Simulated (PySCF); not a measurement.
## C₆ coefficients of unlike pairs at UHF

Calculated with PySCF 2.14 from the dipole response of each species, C₆(A,B) = (3/π) ∫ α_A(iu) α_B(iu) du, in atomic units, from isotropic polarisabilities. For ions this is the dispersion term alone; charge-induced terms of lower order in 1/R come first.

```csv
species,configuration,basis,relativity,α (bohr³),C₆ (like pair)
At⁺,[Xe] 4f14 5d10 6s2 6p4 (3P),aug-cc-pVQZ-PP with ECP60MDF (7s7p5d3f2g),core potential,23.64,233.7
Si⁺,[Ne] 3s2 3p1 (2P),aug-cc-pwCVTZ (8s7p5d3f),none,19.66,106.0
O,[He] 2s2 2p4 (3P),"x2c-TZVPPall with one added diffuse shell each of s, p, d type (6s4p3d1f)",spin-free X2C,4.694,13.73
Al³⁺,[Ne] (1S),def2-QZVPPD (10s6p5d2f1g),none,0.2566,0.2303
```

Task: Estimate C₆ for Al³⁺ with At⁺.

Result: The integral gives 4.981. The combination rule 2 C_A C_B / (C_A α_B/α_A + C_B α_A/α_B) gives 4.532 and the geometric mean 7.336.

No spin-orbit coupling is included, so At⁺, close to jj coupling, stand for model states.

The other pairs:

```csv
pair,C₆
"Si⁺, At⁺",153.2
"Al³⁺, Si⁺",2.698
"Al³⁺, O",1.349
"O, Si⁺",35.05
"O, At⁺",55.74
```
